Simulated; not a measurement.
All-electron atom: Li+ in [He]. All-electron calculation, Dirac Kohn-Sham, PBE, spin-unpolarised, spherical densities, finite nucleus; Fermi nuclear charge, rms radius 2.444 fm. Program: a radial shooting solver on a logarithmic mesh with Libxc functionals.

X-ray form factor f0, the Fourier transform of the density (f0(0) = 2):

sin(theta)/lambda (1/angstrom),f0 (electrons)
0.05,1.983
0.1,1.934
0.15,1.857
0.2,1.756
0.25,1.640
0.3,1.514
0.4,1.255
0.5,1.015
0.6,0.808
0.8,0.505
1,0.317
1.25,0.183
1.5,0.110
2,0.045

Timing: the calculation behind this took 0.02 s of wall time on one thread of Arm Neoverse V2. The host was shared with other jobs, which can slow a run.
